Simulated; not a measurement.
Reaction (formal exchange of groups at a B–C bond): `CC(Cl)BN` + `COC[SiH2]F` → `NBOC[SiH2]F` + `CC(C)Cl`

Calculated with an electronic-structure code (gas phase, PBE0-D4/def2-TZVP geometries, no zero-point term in ΔE). CCSD(T)/CBS adds triple-zeta CCSD(T) − MP2 to the extrapolated MP2 energy (def2 sets, frozen cores). Functionals use def2-TZVPP. Each species was taken in one conformer, which may not be the lowest.

`CC(Cl)BN`:

Cartesian coordinates in Å:
```
C 0.782 -1.178 0.958
C -0.032 0.060 0.661
Cl 0.643 1.472 1.577
B 0.010 0.547 -0.843
N -1.151 0.902 -1.512
H 0.792 -1.406 2.026
H 0.350 -2.034 0.429
H 1.813 -1.056 0.620
H -1.049 -0.052 1.045
H 1.059 0.609 -1.418
H -1.154 1.248 -2.456
H -2.063 0.886 -1.087
```

`COC[SiH2]F`:

```xyz
12

C    -0.690   -0.283   -1.624
O    -1.220   -0.153   -0.333
C    -0.321   -0.559    0.678
Si    0.930    0.757    1.179
F     0.160    1.964    1.896
H     0.214    0.324   -1.765
H    -0.441   -1.330   -1.848
H    -1.453    0.058   -2.324
H     0.198   -1.491    0.400
H    -0.924   -0.797    1.562
H     1.660    1.330    0.021
H     1.886    0.178    2.158
```

`NBOC[SiH2]F`:

Cartesian coordinates in Å:
```
N 0.001 1.872 -1.500
B 0.860 0.770 -1.401
O 0.706 -0.216 -0.463
C -0.356 -0.171 0.476
Si -0.173 -1.719 1.524
F -1.352 -1.734 2.611
H -0.790 2.036 -0.902
H 0.137 2.581 -2.197
H 1.780 0.654 -2.155
H -0.299 0.730 1.102
H -1.333 -0.158 -0.026
H -0.302 -2.934 0.685
H 1.121 -1.710 2.247
```

`CC(C)Cl`:

```xyz
11

C    -0.831   -0.003    0.988
C    -0.118   -0.491   -0.251
C     0.831    0.530   -0.834
Cl    0.796   -1.995    0.143
H    -1.500   -0.766    1.387
H    -0.112    0.267    1.765
H    -1.424    0.884    0.744
H    -0.842   -0.806   -1.004
H     0.275    1.428   -1.117
H     1.590    0.812   -0.101
H     1.334    0.141   -1.720
```

| level | ΔE (kcal/mol) |
| --- | --- |
| PBE0-D4 | -40.2 |
| CCSD/def2-TZVPP | -41.9 |

Question: What does CCSD(T)/CBS give? (Estimate.)

Answer: The calculation gave: -42.2 kcal/mol. The listed levels differ from it by 2.0, 0.3 kcal/mol.

Largest T1 diagnostic among the species: 0.012.

From PBE to PBE0 (25 % exact exchange), in def2-TZVPP and without D4, ΔE moves by −1.5 kcal/mol.

CCSD(T)/CBS has its own doubt, a few kJ/mol and more with outer-core shells, so smaller differences from it don't rank the levels.

Wall-clock times of runs on species here (11 to 13 atoms): PBE0-D4/def2-TZVPP single point (4 runs), 1.9 to 4.1 s each on 2 to 4 threads, plus one NVIDIA H100 GPU for one of the runs; PBE0-D4/def2-TZVP relaxation (4 runs), 14 to 25 s each on 2 to 4 threads, plus one NVIDIA H100 GPU for one of the runs; CCSD(T)/def2-TZVPP single point (4 runs), 5.5 s to 6.8 min each on 2 to 4 threads, plus one NVIDIA H100 GPU for one of the runs; PBE0-D4/def2-TZVP vibrational analysis (2 runs), 2.8 to 3.4 min each on 2 to 4 threads. They ran on various AMD EPYC, Arm Neoverse and Intel Xeon processors (where recorded). Some hosts and some GPUs were shared, and the program was a development build.
